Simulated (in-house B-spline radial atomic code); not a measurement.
Removal energies of one electron outside the [Ne] 3s2 3p6 core along the 19-electron series, with the parts due to correlation (partial-wave tail included) and to Breit and QED terms, both contained in the total; recoil is left out. Computed with an all-electron radial atomic-structure program (B-spline basis): frozen-core Dirac-Hartree-Fock with a screened correlation potential.

```tsv
ion	Z	removal energy of 3d3/2 (eV)	correlation part of 3d3/2 (eV)	Breit and QED part of 3d3/2 (eV)	removal energy of 3d5/2 (eV)	correlation part of 3d5/2 (eV)	Breit and QED part of 3d5/2 (eV)
Th71+	90	8723.44	2.9271	-8.3503	8530.6	2.487	-4.8458
Pa72+	91	8963.77	2.9371	-8.7052	8760.86	2.4854	-5.0576
U73+	92	9207.6	2.9476	-9.0703	8994.23	2.4841	-5.2753
Np74+	93	9454.92	2.9583	-9.4458	9230.68	2.483	-5.4992
Pu75+	94	9705.77	2.9693	-9.8323	9470.24	2.4823	-5.7294
Am76+	95	?	?	?	?	?	?
Cm77+	96	?	?	?	?	?	?
Bk78+	97	10479.5	3.0042	-11.056	10207.5	2.4809	-6.4582
Cf79+	98	10744.6	3.0164	-11.487	10459.4	2.4809	-6.7139
```

(1) Fill in the row of Am76+.

(2) Fill in the row of Cm77+.

Answers

(1) removal energy of 3d3/2 (eV): 9960.14; correlation part of 3d3/2 (eV): 2.9806; Breit and QED part of 3d3/2 (eV): -10.229; removal energy of 3d5/2 (eV): 9712.89; correlation part of 3d5/2 (eV): 2.4816; Breit and QED part of 3d5/2 (eV): -5.9659.

(2) removal energy of 3d3/2 (eV): 10218; correlation part of 3d3/2 (eV): 2.9922; Breit and QED part of 3d3/2 (eV): -10.637; removal energy of 3d5/2 (eV): 9958.63; correlation part of 3d5/2 (eV): 2.4812; Breit and QED part of 3d5/2 (eV): -6.2087.

Run times: 9 timed runs behind this needed 27 to 82 s of wall time each (median 50 s), on one thread (processor not recorded).
